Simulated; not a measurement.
`[SiH3]C1N[SiH2]1` + H–F → `FC1N[SiH2]1` + SiH₄  (substitution at a C–Si bond)

Isolated molecules relaxed with PBE0-D4/def2-TZVP; ΔE leaves out vibrations. CBS: MP2 limit from def2 TZ/QZ plus the TZ coupled-cluster correction, frozen cores. This one scheme is used for every species. DFT in def2-TZVPP. B3LYP here is the variant with VWN-RPA as its local correlation; programs differ in this.

```
             level  ΔE (kcal/mol)  difference from CCSD(T)/CBS
         revPBE-D4           15.6                         -3.2
         r2SCAN-D4           14.4                         -4.4
          B3LYP-D4           13.8                         -5.0
        r2SCAN0-D4           15.6                         -3.2
           ωB97M-V           14.8                         -4.0
               PBE           12.8                         -6.0
              BLYP            9.7                         -9.1
             B3LYP           11.1                         -7.7
             BHLYP           11.8                         -7.0
         CAM-B3LYP           10.8                         -8.0
RPA@PBE/def2-TZVPP           15.6                         -3.2
      MP2/def2-SVP           13.1                         -5.7
     CCSD/def2-SVP           10.1                         -8.7
    MP2/def2-TZVPP           20.4                          1.6
SCS-MP2/def2-TZVPP           17.7                         -1.1
SCS-MP2/def2-QZVPP           18.6                         -0.2
       CCSD(T)/CBS           18.8                            0
```

Largest T1 diagnostic among the species: 0.013.

From PBE to PBE0 (25 % exact exchange), in def2-TZVPP and without D4, ΔE moves by +1.4 kcal/mol. At CCSD(T), def2-SVP lies −8.4 kcal/mol from the extrapolated value and def2-TZVPP −1.5 kcal/mol.

CCSD(T)/CBS has its own doubt, a few kJ/mol and more with outer-core shells, so smaller differences from it don't rank the levels.

Wall-clock times of runs on species here (2 to 11 atoms): CCSD(T)/def2-SVP single point (4 runs), 0.15 to 4 s each; PBE0-D4/def2-TZVPP single point (4 runs), 0.15 to 4.9 s each; r2SCAN0-D4/def2-TZVPP single point (4 runs), 0.45 to 6.5 s each; wB97M-V/def2-TZVPP single point (4 runs), 0.55 to 14 s each; PBE0-D4/def2-TZVP relaxation (4 runs), 0.76 to 71 s each; PBE0-D4/def2-TZVP vibrational analysis (4 runs), 1.2 s to 2.8 min each. They ran on 2 threads of AMD EPYC 7B13 or Arm Neoverse V1 (where recorded). Some hosts were shared, and the program was a development build.
